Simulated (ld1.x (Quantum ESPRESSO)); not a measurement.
Logarithmic derivatives: Eu, ultrasoft

ld1.x (Quantum ESPRESSO) 7.5 input, shortened:

```
&input
   title='Eu', zed=63., rel=1, dft='PBESOL', iswitch=3,
   config='[Xe] 4f7 5d0 6s2 6p0'
 /
 &inputp
   pseudotype=3, tm=.true., lloc=-1, rcloc=1.25,
   nlcc=.true.,
   which_augfun='PSQ', rmatch_augfun_nc=.true.
 /
8
5S  1  0   2.00   0.00  2.10  2.40  0.0
6S  2  0   2.00   0.00  2.10  2.40  0.0
5P  2  1   6.00   0.00  2.15  2.50  0.0
6P  3  1   0.00   0.00  2.15  2.50  0.0
5D  3  2   0.00   0.00  2.35  3.15  0.0
5D  3  2   0.00   0.50  2.35  3.15  0.0
4F  4  3   7.00   0.00  1.30  1.65  0.0
4F  4  3   0.00   3.15  1.30  1.65  0.0
 &test
   configts(1)='4f7 5s2 5p6 5d0 6s2 6p0'
 /
```

The phase is arctan(r·u′/u) with u = r·R(r), unwrapped; energies in Ry, scanned from -5 to 5 Ry. A pole is an energy at which the radial function vanishes at the test radius. The pseudo phase is shifted by a multiple of π to meet the all-electron one at the reference energy, and phase errors are pseudo minus all-electron; the curves can meet again beyond the range given. Levels narrower than the energy grid can be missing from the lists of poles. Where the grid stepped over a known ghost or core level, its pole and its step of π were put in at the level’s energy.

**Question.** For each channel, where are the poles, and over which energies does the pseudopotential scatter like the atom?

**Answer.**

| channel | radius (bohr) | reference energy (Ry) | poles, all-electron | poles, pseudo | unbroken range about the reference energy with phases within 0.05 rad | phase error 1 Ry above the reference energy (rad) |
| --- | --- | --- | --- | --- | --- | --- |
| s | 3.41 | -0.27 | -3.27, 1.38 | -3.27, 1.46 | below 2.7 | +0.006 |
| p | 3.41 | -0.09 | -1.69, 2.39 | -3.59, -1.69, 1.68, 4.71 | -3.5 to 0.5 | -0.075 |
| d | 3.41 | -0.12 | 0.37, 4.24 | -0.83, 0.37, 4.58 | -0.8 to 1.8 | +0.000 |
| f | 3.41 | -0.20 | -0.18, 2.61 | -0.18, 2.61 | the whole range | -0.000 |

Note: ghost state, extra bound levels that the all-electron valence spectrum of the same l lacks: d at -11.3 eV (s, p not tested). A true bound ghost makes a file unfit for plane-wave use. Its overlap operator is not positive definite in a basis up to 400 Ry (lowest eigenvalue s -0.03, p -0.25), so the file is unfit for use: the generalised eigenproblem breaks down once the basis is large enough, and its test numbers describe a broken file.

Phases in the d channel:

| E (Ry) | all-electron | pseudo |
| --- | --- | --- |
| -5.00 | 1.438 | 4.580 |
| -4.74 | 1.435 | 4.576 |
| -4.48 | 1.431 | 4.572 |
| -4.22 | 1.426 | 4.568 |
| -3.96 | 1.421 | 4.563 |
| -3.70 | 1.416 | 4.557 |
| -3.44 | 1.410 | 4.551 |
| -3.18 | 1.403 | 4.545 |
| -2.92 | 1.395 | 4.537 |
| -2.66 | 1.386 | 4.528 |
| -2.40 | 1.376 | 4.517 |
| -2.14 | 1.363 | 4.505 |
| -1.88 | 1.347 | 4.489 |
| -1.62 | 1.327 | 4.469 |
| -1.36 | 1.300 | 4.441 |
| -1.10 | 1.261 | 4.401 |
| -0.84 | 1.197 | 4.294 |
| -0.58 | 1.064 | 1.065 |
| -0.32 | 0.623 | 0.623 |
| -0.06 | -0.908 | -0.908 |
| 0.20 | -1.450 | -1.450 |
| 0.46 | -1.613 | -1.613 |
| 0.72 | -1.707 | -1.707 |
| 0.98 | -1.791 | -1.790 |
| 1.24 | -1.893 | -1.891 |
| 1.50 | -2.057 | -2.050 |
| 1.76 | -2.414 | -2.383 |
| 2.02 | -3.266 | -3.170 |
| 2.28 | -4.032 | -3.962 |
| 2.54 | -4.336 | -4.295 |
| 2.80 | -4.475 | -4.446 |
| 3.06 | -4.554 | -4.530 |
| 3.32 | -4.607 | -4.584 |
| 3.58 | -4.645 | -4.623 |
| 3.84 | -4.675 | -4.653 |
| 4.10 | -4.700 | -4.677 |
| 4.36 | -4.723 | -4.697 |
| 4.62 | -4.744 | -4.715 |
| 4.88 | -4.766 | -4.731 |

Timing: the run behind this took 1.6 s (wall time) on one thread (processor not recorded).
